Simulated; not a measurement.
Q: The mean radii <r> (bohr) of the occupied orbitals of an atom or ion are listed with their occupations. Calculated with a radial shooting solver on a logarithmic mesh with Libxc functionals: scalar-relativistic Kohn-Sham, LDA (Slater exchange, VWN5 correlation), spin-unpolarised, spherical densities, point nucleus.

| orbital | occ. | <r> |
|---|---|---|
| 1s | 2 | 0.009719 |
| 2s | 2 | 0.04091 |
| 2p | 6 | 0.04157 |
| 3s | 2 | 0.1070 |
| 3p | 6 | 0.1173 |
| 3d | 10 | 0.1083 |
| 4s | 2 | 0.2285 |
| 4p | 6 | 0.2579 |
| 4d | 10 | 0.2664 |
| 4f | 14 | 0.2529 |
| 5s | 2 | 0.4508 |
| 5p | 6 | 0.5246 |
| 5d | 10 | 0.5923 |
| 6s | 2 | 0.9213 |
| 5f | 14 | 0.7096 |
| 6p | 6 | 1.162 |
| 7s | 2 | 2.347 |
| 6d | 9 | 1.694 |
| 7p | 1 | 4.067 |

Name the element and its charge.

A: Z = 112, copernicium, charge 0: Cn in [Rn] 5f14 6d9 7s2 7p1. The 1s radius gives Z: for a bare nucleus <r> = (2 gamma + 1)/(2Z) with gamma = sqrt(1 - (Z/c)^2), 0.009609 bohr for Z = 112, and screening makes it slightly larger (0.009719 here). The occupations add up to 112, and the charge is Z minus that.

Cost: the run behind this needed 0.2 s on one thread (processor not recorded).
